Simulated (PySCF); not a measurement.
Species: C5H14N2Si.
Bonds: C1–C2, C2–C3, C3–N4, N4–C5, C5–C6, C6–N7, N7–Si8, N4–Si8. Hydrogens: H9, H10, H11 on C1; H12, H13 on C2; H14, H15 on C3; H16, H17 on C5; H18, H19 on C6; H20 on N7; H21, H22 on Si8.

The closed-shell ground state was solved at several levels (PySCF, density fitting, gas phase, non-relativistic). Isolated species at its PBE0-D3(BJ)/def2-SVP geometry (one conformer only).

| level | basis functions | HOMO (eV) | LUMO (eV) | gap (eV) | dipole (D) |
| --- | --- | --- | --- | --- | --- |
| wB97X-D/def2-SVPD | 276 | -8.03 | 2.15 | 10.18 | 0.73 |
| PBE0/pcSseg-1 | 213 | -6.12 | 0.86 | 6.98 | 0.78 |

Task: Estimate the row for KT2/pcSseg-1, a basis of 213 functions; the other rows only guide the guess.

Result: HOMO -4.90 eV, LUMO -0.21 eV, gap 4.69 eV, dipole 0.74 D.

Task: Over all these levels, which gives the widest orbital gap and which the narrowest?

Result: wB97X-D/def2-SVPD (range-separated hybrid) has the widest, 10.18 eV, and KT2/pcSseg-1 (GGA) the narrowest, 4.69 eV. Functional and basis both differ between the two, so the spread mixes both effects.

Task: How far do the dipole and the HOMO energy spread over the levels?

Result: The dipole runs from 0.73 to 0.78 D (mean 0.75 D) and the HOMO from -8.03 to -4.90 eV.

Wall times with 22 atoms in the input: PBE0/pcSseg-1 NMR shielding, 27 s; KT2/pcSseg-1 NMR shielding, 32 s; TDDFT wB97X-D/def2-SVPD, 2.7 min. They ran on one thread of AMD EPYC 9R45. Each time covers all that its run computed. The hosts were shared, so the times are rough.
